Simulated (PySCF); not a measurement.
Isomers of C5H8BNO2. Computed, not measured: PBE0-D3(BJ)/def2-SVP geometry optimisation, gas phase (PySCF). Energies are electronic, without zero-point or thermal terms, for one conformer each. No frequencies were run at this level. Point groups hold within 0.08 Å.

Question: Order them by energy at this level, lowest first, and give relative energies in kJ/mol.
A. `[N:1]#[C:2][CH2:3][C@@H:4]1[CH2:5][CH2:6][O:7][BH:8][O:9]1` with C2–C3–C4–C5 -62°, C3–C4–C5–C6 -172°, C4–C5–C6–O7 53°, C5–C6–O7–B8 -27°, C6–O7–B8–O9 0°
B. `[CH3:1]/[N:2]=[CH:3]\[C:4]1=[O+:5][BH2-:6][O:7][CH:8]=[CH:9]1` with N2–C3–C4–O5 -2°, C4–O5–B6–O7 -40°, O5–B6–O7–C8 39°, B6–O7–C8–C9 -14°, C3–C4–C9–C8 -162°

Answer: A (0.0), B (203.5).

```json
{"SMILES": "N#CC[C@@H]1CCOBO1", "E (Eh)": "-424.68382", "E rel (kJ/mol)": "0.0", "dipole (D)": "1.19", "point group": "C1", "A, B, C (MHz)": "4097, 995.2, 831.6"}
{"SMILES": "C/N=C\\C1=[O+][BH2-]OC=C1", "E (Eh)": "-424.60631", "E rel (kJ/mol)": "203.5", "dipole (D)": "3.20", "point group": "C1", "A, B, C (MHz)": "3912, 1131, 905.2"}
```

Q: How do the relative energies change in single points at PBE0/pcSseg-1 (no added dispersion term) on the same geometries?

A: 
```csv
SMILES,PBE0-D3(BJ)/def2-SVP (kJ/mol),PBE0/pcSseg-1 (kJ/mol),shift
N#CC[C@@H]1CCOBO1,0.0,0.0,0.0
C/N=C\C1=[O+][BH2-]OC=C1,203.5,214.2,+10.7
```

Each column counts from its own lowest isomer. The order is unchanged; the largest shift is 10.7 kJ/mol.

Wall-clock times with 17 atoms in the input: PBE0/pcSseg-1 NMR shielding (2 runs), 36 to 41 s each; PBE0-D3(BJ)/def2-SVP geometry optimisation (2 runs), 79 s to 4.5 min each. They ran on one thread of Arm Neoverse V1 or Arm Neoverse V2. This isn't a like-for-like benchmark. The hosts were shared, so the times are rough.
